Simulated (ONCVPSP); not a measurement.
**PBE ONCV dataset for Am (Z = 95), scalar-relativistic all-electron reference.**

ONCVPSP 4.0.1 input, shortened (lines: element, Z, core and valence counts, functional; n l f; lmax; l rc ep ncon nbas qcut; lloc lpopt rc5 dvloc0; l nproj debl; icmod fcfact rcfact), PBE, scalar-relativistic:

```
  Am 95.00   13    4        4      upf
    1    0    2.00
    2    0    2.00
    2    1    6.00
    3    0    2.00
    3    1    6.00
    3    2   10.00
    4    0    2.00
    4    1    6.00
    4    2   10.00
    4    3   14.00
    5    0    2.00
    5    1    6.00
    5    2   10.00
    5    3    7.00
    6    0    2.00
    6    1    6.00
    7    0    2.00
    3
    0    2.55    0.00    4    9    3.60
    1    2.65    0.00    4    8    4.30
    2    2.75    0.29    4    8    3.30
    3    1.30    0.00    3    8   12.90
    4    5    1.10    3.00
    0    2    3.80
    1    1    1.40
    2    2    2.50
    3    2    0.70
    4    0.70    0.00
```

In the d channel the program set the typed energies aside and used 0.050, 2.550 Ha.

All-electron outer shells of the reference configuration (PBE, scalar-relativistic, ld1.x):

```json
{"shell": "6s", "level (eV)": "-50.82", "outermost node (bohr)": "0.73", "outermost maximum (bohr)": "1.26"}
{"shell": "6p", "level (eV)": "-22.86", "outermost node (bohr)": "0.83", "outermost maximum (bohr)": "1.52"}
{"shell": "7s", "level (eV)": "-3.88", "outermost node (bohr)": "1.66", "outermost maximum (bohr)": "3.43"}
{"shell": "5f", "level (eV)": "-2.53", "outermost node (bohr)": "0.41", "outermost maximum (bohr)": "0.96"}
```

Problem. Estimate the cutoffs (Ha) at which the residual kinetic energy of the hardest occupied pseudo-wave falls to 1 and 0.1 mHa per electron.

Solution. 60 Ha and 69 Ha.

Problem. What does a ghost test show?

Solution. Ghosts flagged at negative energy: s at -144.8 eV, p at -75.3 eV; GHOST(+) flagged for d at 108.7 eV. A true bound ghost makes a file unfit for plane-wave use.

Problem. Which valence shell sets the plane-wave cutoff?

Solution. 5f: 60 Ha for 1 mHa per electron, against 5 Ha for 6p.

Its largest configuration-test error is -12 meV (5f7 6s2 6p6 7s0). 2 of 4 tests not solved or not reliable.

Timing: the ONCVPSP run behind this took 7.8 s of wall time on one thread (processor not recorded).
